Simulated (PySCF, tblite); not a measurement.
Isomers of C5H10O2Si, one GFN2-xTB conformer each. Single-point energies are computed at PBE0/pcSseg-1 (PySCF, gas phase, no added dispersion term), electronic only.

Task: Rank them by PBE0/pcSseg-1 energy, lowest first (kcal/mol).
A. `[CH2:1]=[CH:2][O:3][C@@H:4]1[CH2:5][O:6][SiH2:7][CH2:8]1` with C1–C2–O3–C4 1°, C2–O3–C4–C5 -166°, O3–C4–C5–O6 -85°, C4–C5–O6–Si7 -14°, C5–O6–Si7–C8 -7°, O6–Si7–C8–C4 25°
B. `[CH3:1][C:2](=[O:3])[C@@H:4]1[CH2:5][C@@H:6]1[O:7][SiH3:8]` with C1–C2–C4–C5 -166°, C5–C6–O7–Si8 18°
C. `[SiH3:1][O:2][C@H:3]1[CH:4]=[CH:5][O:6][CH2:7][CH2:8]1` with Si1–O2–C3–C4 176°, O2–C3–C4–C5 140°, C4–C5–O6–C7 7°, C5–O6–C7–C8 -39°, O6–C7–C8–C3 60°
D. `[CH2:1]=[CH:2][CH2:3][O:4][Si@H:5]([CH3:6])[CH:7]=[O:8]` with C1–C2–C3–O4 2°, C2–C3–O4–Si5 -175°, C3–O4–Si5–C6 71°, O4–Si5–C7–O8 16°
E. `[CH3:1]/[CH:2]=[C:3](\[CH3:4])[SiH2:5][O:6][CH:7]=[O:8]` with C2–C3–Si5–O6 -1°, C3–Si5–O6–C7 179°, Si5–O6–C7–O8 0°
F. `[CH3:1][Si@@H:2]([CH:3]=[O:4])[O:5][CH:6]1[CH2:7][CH2:8]1` with C1–Si2–C3–O4 123°, C1–Si2–O5–C6 -177°, Si2–O5–C6–C7 56°
G. `[CH2:1]=[CH:2][O:3][Si@H:4]1[CH2:5][CH2:6][O:7][CH2:8]1` with C1–C2–O3–Si4 -4°, C2–O3–Si4–C5 79°, O3–Si4–C5–C6 104°, Si4–C5–C6–O7 31°, C5–C6–O7–C8 -52°, C6–O7–C8–Si4 44°
H. `[CH3:1][C@@H:2]1[CH2:3][O:4][CH2:5][C:6](=[O:7])[SiH2:8]1` with C1–C2–C3–O4 177°, C2–C3–O4–C5 81°, C3–O4–C5–C6 -65°, O4–C5–C6–O7 -151°
I. `[CH2:1]=[CH:2][O:3][C@H:4]1[CH2:5][CH2:6][O:7][SiH2:8]1` with C1–C2–O3–C4 0°, C2–O3–C4–C5 176°, O3–C4–C5–C6 154°, C4–C5–C6–O7 -37°, C5–C6–O7–Si8 25°, C6–O7–Si8–C4 -4°
J. `[O:1]=[CH:2][C@@:3]1([SiH3:4])[CH2:5][C@H:6]1[CH2:7][OH:8]` with O1–C2–C3–Si4 5°, C5–C6–C7–O8 -99°, C6–C7–O8–H 58°

Result: E (0.0), G (19.8), A (21.1), C (24.0), D (25.8), B (26.0), I (26.1), F (28.2), H (33.1), J (47.9).

As drawn, the lowest has a C(=O)–O unit, an Si–O bond and a C=C bond outside aromatic rings, which the highest lacks; the highest has a three-membered ring and an O–H bond, which the lowest lacks. Neighbours under 2.5 kcal/mol apart (C=CO[Si@H]1CCOC1 and C=CO[C@@H]1CO[SiH2]C1; [SiH3]O[C@H]1C=COCC1 and C=CCO[Si@H](C)C=O; C=CCO[Si@H](C)C=O and CC(=O)[C@@H]1C[C@@H]1O[SiH3]; CC(=O)[C@@H]1C[C@@H]1O[SiH3] and C=CO[C@H]1CCO[SiH2]1; others) can change places with a better method, another conformer or zero-point energy. GFN2-xTB itself gives, in the same order: 12.3, 24.9, 14.9, 0.0, 52.6, 10.0, 16.4, 42.1, 47.5, 57.1. GFN2-xTB puts [SiH3]O[C@H]1C=COCC1 lowest instead; measured from each level's own lowest isomer, the values differ by up to 26.8 kcal/mol (C=CCO[Si@H](C)C=O: 52.6 against 25.8).

Task: Which frontier levels, dipoles and rotational constants go with these structures?

Result: 
```json
{"SMILES": "C/C=C(\\C)[SiH2]OC=O", "HOMO (eV, PBE0/pcSseg-1)": "-7.30", "LUMO (eV)": "-0.25", "dipole (D)": "3.21", "A, B, C (MHz)": "3979, 829.2, 697.7"}
{"SMILES": "C=CO[Si@H]1CCOC1", "HOMO (eV, PBE0/pcSseg-1)": "-7.06", "LUMO (eV)": "0.44", "dipole (D)": "1.66", "A, B, C (MHz)": "4172, 1018, 905.3"}
{"SMILES": "C=CO[C@@H]1CO[SiH2]C1", "HOMO (eV, PBE0/pcSseg-1)": "-6.86", "LUMO (eV)": "0.65", "dipole (D)": "1.86", "A, B, C (MHz)": "3627, 1149, 1034"}
{"SMILES": "[SiH3]O[C@H]1C=COCC1", "HOMO (eV, PBE0/pcSseg-1)": "-6.54", "LUMO (eV)": "0.27", "dipole (D)": "1.53", "A, B, C (MHz)": "4571, 945.3, 818.6"}
{"SMILES": "C=CCO[Si@H](C)C=O", "HOMO (eV, PBE0/pcSseg-1)": "-6.75", "LUMO (eV)": "-1.37", "dipole (D)": "2.12", "A, B, C (MHz)": "2566, 987.4, 810.2"}
{"SMILES": "CC(=O)[C@@H]1C[C@@H]1O[SiH3]", "HOMO (eV, PBE0/pcSseg-1)": "-7.23", "LUMO (eV)": "-0.43", "dipole (D)": "2.80", "A, B, C (MHz)": "2807, 1215, 1023"}
{"SMILES": "C=CO[C@H]1CCO[SiH2]1", "HOMO (eV, PBE0/pcSseg-1)": "-6.73", "LUMO (eV)": "0.53", "dipole (D)": "1.12", "A, B, C (MHz)": "3479, 1218, 978.0"}
{"SMILES": "C[Si@@H](C=O)OC1CC1", "HOMO (eV, PBE0/pcSseg-1)": "-6.79", "LUMO (eV)": "-1.41", "dipole (D)": "1.87", "A, B, C (MHz)": "2367, 1335, 971.4"}
{"SMILES": "C[C@@H]1COCC(=O)[SiH2]1", "HOMO (eV, PBE0/pcSseg-1)": "-6.60", "LUMO (eV)": "-1.30", "dipole (D)": "3.08", "A, B, C (MHz)": "2686, 1427, 987.1"}
{"SMILES": "O=C[C@@]1([SiH3])C[C@H]1CO", "HOMO (eV, PBE0/pcSseg-1)": "-7.64", "LUMO (eV)": "-0.90", "dipole (D)": "3.12", "A, B, C (MHz)": "2799, 1019, 873.9"}
```

Task: What happens when harmonic zero-point energies from GFN2-xTB frequencies are added?

Result: 
| SMILES | ZPE (kcal/mol) | electronic (kcal/mol) | with ZPE (kcal/mol) |
| --- | --- | --- | --- |
| C/C=C(\C)[SiH2]OC=O | 85.5 | 0.0 | 0.0 |
| C=CO[Si@H]1CCOC1 | 88.3 | 19.8 | 22.6 |
| C=CO[C@@H]1CO[SiH2]C1 | 87.5 | 21.1 | 23.1 |
| [SiH3]O[C@H]1C=COCC1 | 86.3 | 24.0 | 24.9 |
| C=CCO[Si@H](C)C=O | 85.3 | 25.8 | 25.6 |
| CC(=O)[C@@H]1C[C@@H]1O[SiH3] | 84.9 | 26.0 | 25.4 |
| C=CO[C@H]1CCO[SiH2]1 | 87.6 | 26.1 | 28.2 |
| C[Si@@H](C=O)OC1CC1 | 86.7 | 28.2 | 29.5 |
| C[C@@H]1COCC(=O)[SiH2]1 | 87.2 | 33.1 | 34.8 |
| O=C[C@@]1([SiH3])C[C@H]1CO | 84.4 | 47.9 | 46.8 |

The zero-point energies span 3.9 kcal/mol. The lowest isomer stays, but the order above it changes.

Wall-clock times with 18 atoms in the input: PBE0/pcSseg-1 NMR shielding in PySCF (10 runs), 39 to 77 s each. They ran on one thread of Arm Neoverse N1 or Arm Neoverse V2. The hosts were shared with other jobs, which can slow a run.
